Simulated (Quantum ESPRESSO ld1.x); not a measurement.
The numbers below are computed, except where a source is named.
The lawrencium ion Lr27+, 76 electrons, occupied as [Xe] 4f14 5d8.

Level of theory: Dirac Kohn-Sham, PW91, spin-unpolarised, spherical densities, point nucleus; open shells fill j = l - 1/2 first (ld1.x of Quantum ESPRESSO 7.5).

Energy parts (Ry):
total: -75012.43
kinetic: 99946.80
electron-nucleus: -197009.76
Hartree: 23185.61
exchange-correlation: -1135.07

Orbitals (lengths in bohr, moments of r in powers of bohr; <r^-3> diverges for s and p1/2; r(max) is where P^2 peaks; r(90%) holds 90 % of the orbital's charge):
orbital  occ.  eigenvalue (Ry)  <1/r>  r(90%)  <r^-3>  r(max)  small-component weight
1s1/2       2      -11362.2148  154.8  0.0214       -  0.0065                1.68e-01
2s1/2       2       -2262.9330  40.21  0.0750       -   0.040                4.06e-02
2p1/2       2       -2189.5499  39.97  0.0643       -   0.028                4.07e-02
2p3/2       4       -1686.2777  26.01  0.0801   53700   0.038                3.25e-02
3s1/2       2        -630.5239  14.35   0.182       -   0.115                1.41e-02
3p1/2       2        -597.6033  14.20   0.175       -   0.105                1.41e-02
3p3/2       4        -478.0954  10.48   0.204   14040   0.126                1.17e-02
3d3/2       4        -429.2276  10.38   0.181    2525   0.097                1.15e-02
3d5/2       6        -406.8968  9.740   0.189    1802   0.101                1.10e-02
4s1/2       2        -208.7312  6.158   0.378       -   0.254                5.39e-03
4p1/2       2        -193.5108  6.030   0.378       -   0.250                5.28e-03
4p3/2       4        -160.3206  4.761   0.433    3985   0.286                4.35e-03
4d3/2       4        -137.1962  4.595   0.432   692.1   0.273                4.14e-03
4d5/2       6        -131.3966  4.368   0.447   478.8   0.284                3.93e-03
4f5/2       6        -101.0643  4.147   0.433   127.0   0.234                3.60e-03
4f7/2       8         -99.4040  4.062   0.440   117.0   0.238                3.51e-03
5s1/2       2         -86.4784  2.903   0.726       -   0.505                2.05e-03
5p1/2       2         -79.9213  2.800   0.745       -   0.513                1.96e-03
5p3/2       4         -70.0927  2.343   0.834    1208   0.584                1.65e-03
5d3/2       4         -60.3482  2.189   0.881   197.5   0.603                1.49e-03
5d5/2       4         -58.7070  2.110   0.904   137.3   0.617                1.43e-03

The highest occupied level is 5d5/2 at -798.75 eV. Summed over all electrons, <r^2> = 9.789 bohr^2, which gives a Langevin (diamagnetic) susceptibility term of -7.75 x 10^-6 cm^3/mol.

Cost: the run behind this took 1.2 s (wall time) on one thread (processor not recorded).
